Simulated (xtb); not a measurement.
Al2Br2F4, singlet, at a GFN2-xTB geometry (such geometries of metal compounds can be far from the true shape); GFN1-xTB (xtb).

xtb was given this input:
```
$ xtb mol.xyz --gfn 1 --opt --json

# file mol.xyz
8

Al     1.55810956    -0.00134451     0.00036310
Al    -1.55809240     0.00136709     0.00731589
Br     0.00155530     1.81553385    -0.01098241
F      2.26190107     0.00238496     1.47426211
F      2.27338087    -0.00628316    -1.46799452
Br    -0.00158050    -1.81556702    -0.00029714
F     -2.25529235     0.00631564     1.48434075
F     -2.27991639    -0.00232106    -1.45783533
```

Problem. What does xtb print? Leave out banner, timings and long lists.

Solution. 
```
   ID    Z sym.   atoms
    1   13 Al     1, 2
    2   35 Br     3, 6
    3    9 F      4, 5, 7, 8

           -------------------------------------------------
          |                Calculation Setup                |
           -------------------------------------------------

molecular fragmentation (1/2 indicates fragments):
11111112
# atoms in fragment 1/2:     7     1
 fragment masses (1/2) :      270.77       19.00
CMA distance (Bohr)    :   5.472
constraining FC (au)   :  0.0500

           -------------------------------------------------
          |                 G F N 1 - x T B                 |
           -------------------------------------------------

          ...................................................
          :                      SETUP                      :
          :.................................................:
          :  # basis functions                  56          :
          :  # atomic orbitals                  52          :
          :  # shells                           20          :
          :  # electrons                        48          :
          :  # halogen bonds                     0          :
          :  max. iterations                   250          :
          :  Hamiltonian                  GFN1-xTB          :
          :  restarted?                      false          :
          :  GBSA solvation                  false          :
          :  PC potential                    false          :
          :  electronic temp.          300.0000000     K    :
          :  accuracy                    1.0000000          :
          :  -> integral cutoff          0.2500000E+02      :
          :  -> integral neglect         0.1000000E-07      :
          :  -> SCF convergence          0.1000000E-05 Eh   :
          :  -> wf. convergence          0.2000000E-04 e    :
          :  Broyden damping             0.4000000          :
          :  net charge                          0          :
          :  unpaired electrons                  0          :
          ...................................................

 iter      E             dE          RMSdq      gap      omega  full diag
   1    -31.3802985 -0.313803E+02  0.702E+00    5.06       0.0  T
   2    -31.4041933 -0.238948E-01  0.379E+00    4.71       1.0  T
   3    -31.3909523  0.132410E-01  0.160E+00    5.18       1.0  T
   4    -31.4080621 -0.171098E-01  0.171E-01    4.82       1.0  T
   5    -31.4084350 -0.372904E-03  0.753E-03    4.87       4.7  T
   6    -31.4084358 -0.735154E-06  0.976E-04    4.87      36.2  T
   7    -31.4084358 -0.712429E-09  0.770E-05    4.87     459.1  T
   8    -31.4084358 -0.830660E-10  0.528E-06    4.87    6696.4  T

   *** convergence criteria satisfied after 8 iterations ***

         :::::::::::::::::::::::::::::::::::::::::::::::::::::
         ::                     SUMMARY                     ::
         :::::::::::::::::::::::::::::::::::::::::::::::::::::
         :: total energy             -31.351116646467 Eh    ::
         :: gradient norm              0.017509161970 Eh/a0 ::
         :: HOMO-LUMO gap              4.869312860537 eV    ::
         ::.................................................::
         :: SCC energy               -31.408435777320 Eh    ::
         :: -> electrostatic           0.098855914046 Eh    ::
         :: repulsion energy           0.061286760492 Eh    ::
         :: dispersion energy         -0.003967629639 Eh    ::
         :: halogen bond corr.         0.000000000000 Eh    ::
         :: add. restraining           0.000000000000 Eh    ::
         :: total charge              -0.000000000000 e     ::
         :::::::::::::::::::::::::::::::::::::::::::::::::::::

      -----------------------------------------------------------
     |                   =====================                   |
     |                        A N C O P T                        |
     |                   =====================                   |
[...]
 * total energy  :   -31.3511166 Eh     change       -0.3481659E-12 Eh
 * total energy  :   -31.3521182 Eh     change       -0.1001520E-02 Eh
 * total energy  :   -31.3534943 Eh     change       -0.1376162E-02 Eh
 * total energy  :   -31.3547948 Eh     change       -0.1300465E-02 Eh
 * total energy  :   -31.3552263 Eh     change       -0.4315496E-03 Eh
 * total energy  :   -31.3553099 Eh     change       -0.8353640E-04 Eh
 * total energy  :   -31.3553158 Eh     change       -0.5933683E-05 Eh
 * total energy  :   -31.3553188 Eh     change       -0.3007018E-05 Eh
   *** GEOMETRY OPTIMIZATION CONVERGED AFTER 8 ITERATIONS ***
         :: total energy             -31.355318820122 Eh    ::
[...]
       ...           ...                  ...                  ...
        12        2.0000           -0.5464609             -14.8700
        13        2.0000           -0.5451013             -14.8330
        14        2.0000           -0.5387004             -14.6588
        15        2.0000           -0.5344396             -14.5428
        16        2.0000           -0.5302948             -14.4301
        17        2.0000           -0.5241166             -14.2619
        18        2.0000           -0.5207118             -14.1693
        19        2.0000           -0.5197269             -14.1425
        20        2.0000           -0.5169420             -14.0667
        21        2.0000           -0.5164439             -14.0532
        22        2.0000           -0.5144291             -13.9983
        23        2.0000           -0.5142078             -13.9923
        24        2.0000           -0.5084652             -13.8360 (HOMO)
        25                         -0.3293613              -8.9624 (LUMO)
        26                         -0.3143945              -8.5551
        27                         -0.1867973              -5.0830
        28                         -0.1858098              -5.0561
        29                         -0.1820785              -4.9546
        30                         -0.1737096              -4.7269
        31                         -0.1735835              -4.7234
        32                         -0.1721769              -4.6852
        33                         -0.1588532              -4.3226
        34                         -0.1474529              -4.0124
        35                         -0.1343747              -3.6565
       ...                                ...                  ...
        52                          1.0610012              28.8713
      -------------------------------------------------------------
                  HL-Gap            0.1791040 Eh            4.8737 eV
             Fermi-level           -0.4189133 Eh          -11.3992 eV

  Mulliken/CM5 charges         n(s)   n(p)   n(d)
     1Al    0.65949  0.54474   0.729  1.046  0.566
     2Al    0.65949  0.54474   0.729  1.046  0.566
     3Br    0.00733  0.09191   1.897  5.118 -0.023
     4F    -0.33342 -0.31834   1.769  5.564  0.000
     5F    -0.33339 -0.31831   1.769  5.564  0.000
     6Br    0.00733  0.09191   1.897  5.118 -0.023
     7F    -0.33342 -0.31834   1.769  5.564  0.000
     8F    -0.33339 -0.31831   1.769  5.564  0.000

Wiberg/Mayer (AO) data.
largest (>0.10) Wiberg bond orders for each atom

 ---------------------------------------------------------------------------
     #   Z sym  total        # sym  WBO       # sym  WBO       # sym  WBO
 ---------------------------------------------------------------------------
     1  13 Al   3.713 --     5 F    1.070     4 F    1.070     6 Br   0.723
                             3 Br   0.723     2 Al   0.115
     2  13 Al   3.713 --     8 F    1.070     7 F    1.070     6 Br   0.723
                             3 Br   0.723     1 Al   0.115
     3  35 Br   1.616 --     1 Al   0.723     2 Al   0.723
     4   9 F    1.169 --     1 Al   1.070
     5   9 F    1.169 --     1 Al   1.070
     6  35 Br   1.616 --     2 Al   0.723     1 Al   0.723
     7   9 F    1.169 --     2 Al   1.070
     8   9 F    1.169 --     2 Al   1.070
 ---------------------------------------------------------------------------

Topologies differ in total number of bonds
Writing topology from bond orders to xtbtopo.mol

 dipole moment from electron density (au)
     X       Y       Z
  -0.0000  -0.0000  -0.0068  total (Debye):    0.017

optimized geometry written to: xtbopt.xyz

           -------------------------------------------------
          | TOTAL ENERGY              -31.355318820122 Eh   |
          | GRADIENT NORM               0.000438504798 Eh/α |
          | HOMO-LUMO GAP               4.873667312782 eV   |
           -------------------------------------------------
```
